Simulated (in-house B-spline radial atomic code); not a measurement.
Bh⁷⁺. Computed with a B-spline radial atomic code. Model: all-electron spherical atom, spin shells full or empty, radial basis limit, no spin-orbit coupling, Breit or QED, empty-state partial waves extrapolated as (l+1/2)^-4, RPA, G0W0 and static COHSEX of the highest shell as one setting changes (uncorrelated shells keep exact exchange).

Empty levels are discrete states of a finite basis, so the steps are uneven.

Without the two-electron picture change, core correlation of heavy ions comes too large.

Given: element Bh; charge 7; filled core Rn; hamiltonian one-electron scalar X2C; mean-field start r2SCAN; highest l of empty states 9; nuclear rms radius 5.9733 fm; lowest nl shells left uncorrelated 0; highest mean-field shell 5f; box radius 8.41 bohr.

Shell: 5f 7 7 (electrons up and down).

```tsv
highest empty level kept (hartree)	RPA correlation energy (hartree)	G0W0 level (eV)	G0W0 minus most complete (meV)	COHSEX level (eV)	linearised minus solved G0W0 (meV)
21.33	-2.6599	-132.57	1470.2	-134.82	-20.2
42.67	-3.5834	-133.08	964.2	-136.33	-22.4
74.67	-4.3759	-133.45	591.5	-137.47	-24.2
128	-5.2311	-133.71	334.3	-138.25	-25.4
213.33	?	?	?	?	?
384	-6.9852	-133.93	111.1	-138.9	-26.6
640	-7.7353	-133.98	62.5	-139.05	-26.8
1280	?	?	?	?	?
2560	-8.9526	-134.04	4.9	-139.23	-27.1
5333.3	-9.3035	-134.04	0.4	-139.25	-27.2
12800	-9.5694	-134.04	0	-139.25	-27.2
42667	-9.7771	-134.04	0	-139.25	-27.2
```

Question: What follows for highest empty level kept = 1280?

Answer: RPA correlation energy -8.4695 hartree; G0W0 level -134.02 eV; G0W0 minus most complete 18.8 meV; COHSEX level -139.19 eV; linearised minus solved G0W0 -27.1 meV.

Question: What follows for highest empty level kept = 213.33?

Answer: RPA correlation energy -6.1203 hartree; G0W0 level -133.85 eV; G0W0 minus most complete 190.5 meV; COHSEX level -138.67 eV; linearised minus solved G0W0 -26.2 meV.

Timing: 12 timed runs behind this needed 2 to 3.6 s of wall time each (median 2.8 s), on one thread of Arm Neoverse V1. The hosts were shared with other jobs, which can slow a run.
